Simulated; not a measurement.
Results of a calculation; reference values are marked as such.
A nucleus of charge 97.2 with 96 electrons, 96 electrons, occupied as [Rn] 5f10. Code: a radial shooting solver on a logarithmic mesh with Libxc functionals. Model: scalar-relativistic Kohn-Sham, BLYP, spin-polarised, spherical densities, finite nucleus; open shells are filled with parallel spins first (spin-orbit coupling, left out, can overturn this in heavy ions); Fermi nuclear charge, rms radius 5.84 fm (estimated from 0.836 A^(1/3) + 0.57 fm).

Unscreened Slater integrals over Kohn-Sham orbitals (cm^-1). They are taken over the spin-up orbitals.

| integral | value |
|---|---|
| F0(5f,5f) | 160150 |
| F2(5f,5f) | 77136 |
| F4(5f,5f) | 49697 |
| F6(5f,5f) | 36267 |
| F0(5f,6p) | 129970 |
| F2(5f,6p) | 57153 |
| G2(5f,6p) | 39358 |
| G4(5f,6p) | 28443 |
| F0(5f,6s) | 152060 |
| G3(5f,6s) | 47979 |
| F0(6p,6p) | 116580 |
| F2(6p,6p) | 63275 |
| F0(6p,6s) | 129020 |
| G1(6p,6s) | 78242 |
| F0(6s,6s) | 148400 |

Derived for the open shells (J is the average intra-shell exchange parameter used in DFT+U). 5f: F4/F2 = 0.644, F6/F2 = 0.470, J = (286 F2 + 195 F4 + 250 F6)/6435 = 6343 cm^-1.

Cost: the run behind this took 0.46 s of wall time on one thread (processor not recorded).
